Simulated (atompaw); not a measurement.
P: PAW (atompaw) pseudisation with PBE, scalar-relativistic reference atom.

The input file (atompaw 4.2.0.5):

```
P 15
GGA-PBE scalarrelativistic loggrid 1500 logderivrange -3 5 201
3 3 0 0 0 0
3 1 3
0 0 0
c
c
v
c
v
1
1.95 1.45 1.40 1.15
y
-0.7
n
y
0.7
n
custom rrkj gramschmidtortho besselshape
2 0 vpsmatchnc
1.60
1.95
1.95
1.95
PWSCFOUT
UPFDX 0.0125d0 UPFXMIN -7.d0 UPFZMESH 15.d0
END
```

Command:

```bash
atompaw < P.input > P.log
```

The program printed (summary file):

```
[... start of the log left out ...]
   3  1      3.0000000E+00 -4.0474358E-01

 Total energy
   Total                    :     -683.80432760087933
   Valence                  :      -55.14064072563057

 PAW parameters:
       lmax =            1
         rc =    1.9637946544945331
        irc =         1034
   rc_shape =    1.4513660152812233
    rc_vloc =    1.4058957262889691
    rc_core =    1.1522590779859019
   Vloc: VPS match (norm-conservation) with l= 2;e=   0.0000E+00
   Projector type: RRKJ pseudization + Gram-Schmidt ortho.
   Bessel compensation charge shape zeroed at   1.4514E+00

 Number of basis functions     4
 No.   n  nodes  l      Energy         Cp coeff         Occ
  1    3    2    0   -0.1026728E+01  0.1000000E+01  0.2000000E+01
  2  999    3    0   -0.7000000E+00 -0.9242810E-02  0.0000000E+00
  3    3    1    1   -0.4047436E+00  0.1000000E+01  0.3000000E+01
  4  999    2    1    0.7000000E+00  0.9075338E-02  0.0000000E+00

 Eigenvalues of overlap operator (in the basis of projectors):
    1       -4.92102021E-01
    2        1.02404734E-01
    3        7.29949901E+00
    4        9.07945111E+00

The overlap operator has at least one negative eigenvalue!
It might be not positive definite...
Program is stopping.
This probably means that your projectors are too similar
or that your PAW basis is incomplete.
Advice: try to change your input parameters (f.i. : reference energies).
```

The run stopped because the overlap operator built from these waves and projectors is not positive definite.

The run took about 1.7 s on one core of a shared server CPU.
